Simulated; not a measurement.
Pa3+, configuration [Rn] 5f1 7s1 (not the ground configuration).

All-electron calculation, scalar-relativistic Kohn-Sham, PBE, spin-polarised, spherical densities, finite nucleus; open shells are filled with parallel spins first (spin-orbit coupling, left out, can overturn this in heavy ions); Fermi nuclear charge, rms radius 5.6995 fm. Program: a radial shooting solver on a logarithmic mesh with Libxc functionals.

Energy parts (eV):
| part | energy |
|---|---|
| total | -739853.20 |
| kinetic | 865160.47 |
| electron-nucleus | -1865933.29 |
| Hartree | 273478.09 |
| exchange-correlation | -12558.46 |

Orbitals (lengths in bohr, moments of r in powers of bohr; r(90%) holds 90 % of the orbital's charge):
1s up: occ. 1; eigenvalue (eV) -112917.6; <r^4> 2.077e-07; r(90%) 0.0257; <1/r> 120.2; <r> 0.01388
1s down: occ. 1; eigenvalue (eV) -112917.5; <r^4> 2.077e-07; r(90%) 0.0257; <1/r> 120.2; <r> 0.01388
2s up: occ. 1; eigenvalue (eV) -21050.97; <r^4> 0.00002860; r(90%) 0.0910; <1/r> 28.33; <r> 0.05827
2s down: occ. 1; eigenvalue (eV) -21050.96; <r^4> 0.00002860; r(90%) 0.0910; <1/r> 28.33; <r> 0.05827
2p up: occ. 3; eigenvalue (eV) -17570.90; <r^4> 0.00002573; r(90%) 0.0885; <1/r> 23.82; <r> 0.05412
2p down: occ. 3; eigenvalue (eV) -17570.90; <r^4> 0.00002573; r(90%) 0.0885; <1/r> 23.82; <r> 0.05412
3s up: occ. 1; eigenvalue (eV) -5316.990; <r^4> 0.001010; r(90%) 0.221; <1/r> 10.46; <r> 0.1503
3s down: occ. 1; eigenvalue (eV) -5316.894; <r^4> 0.001010; r(90%) 0.221; <1/r> 10.46; <r> 0.1503
3p up: occ. 3; eigenvalue (eV) -4347.542; <r^4> 0.001194; r(90%) 0.231; <1/r> 9.182; <r> 0.1543
3p down: occ. 3; eigenvalue (eV) -4347.443; <r^4> 0.001194; r(90%) 0.231; <1/r> 9.182; <r> 0.1543
3d up: occ. 5; eigenvalue (eV) -3489.177; <r^4> 0.0009209; r(90%) 0.217; <1/r> 8.530; <r> 0.1403
3d down: occ. 5; eigenvalue (eV) -3489.099; <r^4> 0.0009209; r(90%) 0.217; <1/r> 8.530; <r> 0.1403
4s up: occ. 1; eigenvalue (eV) -1366.577; <r^4> 0.02055; r(90%) 0.466; <1/r> 4.559; <r> 0.3260
4s down: occ. 1; eigenvalue (eV) -1366.507; <r^4> 0.02055; r(90%) 0.466; <1/r> 4.558; <r> 0.3260
4p up: occ. 3; eigenvalue (eV) -1049.532; <r^4> 0.02840; r(90%) 0.506; <1/r> 4.023; <r> 0.3506
4p down: occ. 3; eigenvalue (eV) -1049.470; <r^4> 0.02840; r(90%) 0.506; <1/r> 4.023; <r> 0.3506
4d up: occ. 5; eigenvalue (eV) -724.6174; <r^4> 0.03591; r(90%) 0.539; <1/r> 3.634; <r> 0.3642
4d down: occ. 5; eigenvalue (eV) -724.5507; <r^4> 0.03590; r(90%) 0.539; <1/r> 3.634; <r> 0.3642
4f up: occ. 7; eigenvalue (eV) -378.4963; <r^4> 0.04250; r(90%) 0.562; <1/r> 3.287; <r> 0.3622
4f down: occ. 7; eigenvalue (eV) -378.3970; <r^4> 0.04247; r(90%) 0.562; <1/r> 3.287; <r> 0.3621
5s up: occ. 1; eigenvalue (eV) -323.6923; <r^4> 0.3787; r(90%) 0.962; <1/r> 2.044; <r> 0.6821
5s down: occ. 1; eigenvalue (eV) -323.3653; <r^4> 0.3778; r(90%) 0.962; <1/r> 2.046; <r> 0.6817
5p up: occ. 3; eigenvalue (eV) -226.3452; <r^4> 0.6227; r(90%) 1.09; <1/r> 1.767; <r> 0.7673
5p down: occ. 3; eigenvalue (eV) -225.8989; <r^4> 0.6206; r(90%) 1.09; <1/r> 1.769; <r> 0.7667
5d up: occ. 5; eigenvalue (eV) -122.3037; <r^4> 1.294; r(90%) 1.31; <1/r> 1.462; <r> 0.9033
5d down: occ. 5; eigenvalue (eV) -121.7085; <r^4> 1.289; r(90%) 1.31; <1/r> 1.464; <r> 0.9023
5f up: occ. 1; eigenvalue (eV) -29.7743; <r^4> 10.70; r(90%) 2.22; <1/r> 0.9319; <r> 1.406
5f down: occ. 0; eigenvalue (eV) -29.0284; <r^4> 10.53; r(90%) 2.21; <1/r> 0.9338; <r> 1.403
6s up: occ. 1; eigenvalue (eV) -73.0577; <r^4> 8.472; r(90%) 2.10; <1/r> 0.8880; <r> 1.482
6s down: occ. 1; eigenvalue (eV) -72.3230; <r^4> 8.459; r(90%) 2.09; <1/r> 0.8874; <r> 1.483
6p up: occ. 3; eigenvalue (eV) -48.6210; <r^4> 18.23; r(90%) 2.54; <1/r> 0.7241; <r> 1.783
6p down: occ. 3; eigenvalue (eV) -47.9069; <r^4> 18.05; r(90%) 2.54; <1/r> 0.7248; <r> 1.780
7s up: occ. 1; eigenvalue (eV) -23.6597; <r^4> 185.6; r(90%) 4.54; <1/r> 0.3940; <r> 3.235
7s down: occ. 0; eigenvalue (eV) -22.6119; <r^4> 179.6; r(90%) 4.49; <1/r> 0.3968; <r> 3.212

The highest occupied level is 7s up at -23.660 eV. The configuration is held as typed, so some empty levels lie below it. The spin density at the nucleus is 265.2 e/bohr^3 (1s 0.9, 2s 0.0, 3s -1.8, 4s 1.9, 5s -9.3, 6s 3.5, 7s 270.1). Spin moment in Bohr magnetons: 2.

Cost: the run behind this needed 0.35 s on one thread (processor not recorded).
